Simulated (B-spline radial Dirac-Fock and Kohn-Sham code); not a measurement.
Es¹⁰⁺: eigenvalues, ΔSCF and the reference

System: the Es¹⁰⁺ ion in the configuration [Xe] 4f14 5d10 5f7 6s2 6p2.

The density-functional columns are spherical, spin-unpolarised Dirac-Kohn-Sham results without Breit or QED terms: −ε is minus the orbital energy of the initial state and ΔSCF the difference of two total energies. The reference in the last column comes from Dirac-Fock energy differences between relaxed states, corrected for Breit and QED terms. All numbers are from an atomic code on a B-spline grid, in eV; a selection of levels is shown. For the 1s level of heavy atoms much of the gap between ΔSCF and the reference is the Breit and QED part, -955.9 eV here; for other levels the error of the functional can be larger.

```tsv
level	LDA −ε	LDA ΔSCF	Dirac-Fock
K (1s)	138653.0	139531.1	138569.8
L1 (2s)	26779.9	26954.5	26969.1
L2 (2p1/2)	25941.2	26171.8	26041.1
L3 (2p3/2)	20398.0	20568.3	20559.7
M1 (3s)	7036.0	7091.7	7165.7
M2 (3p1/2)	6642.6	6703.3	6743.6
M3 (3p3/2)	5341.1	5392.0	5446.3
M4 (3d3/2)	4716.6	4777.7	4796.1
M5 (3d5/2)	4464.4	4522.3	4547.7
N1 (4s)	1984.7	2011.4	2064.5
N2 (4p1/2)	1801.5	1828.5	1869.1
N3 (4p3/2)	1449.3	1473.6	1515.4
N4 (4d3/2)	1158.3	1182.9	1208.7
N5 (4d5/2)	1095.3	1119.2	1145.5
N6 (4f5/2)	711.5	736.7	739.7
N7 (4f7/2)	694.1	719.0	722.8
O1 (5s)	577.8	593.0	611.2
O2 (5p1/2)	502.0	516.9	528.8
O3 (5p3/2)	410.0	423.7	438.4
O4 (5d3/2)	297.8	310.9	314.8
O5 (5d5/2)	283.8	296.6	301.0
O6,7 (5f)	155.8	166.9	164.0
P1 (6s)	202.9	212.2	208.8
P2,3 (6p)	162.4	170.6	168.1
```

Values without a named source are computed, but for edge energies of neutral atoms, which are taken from tables.
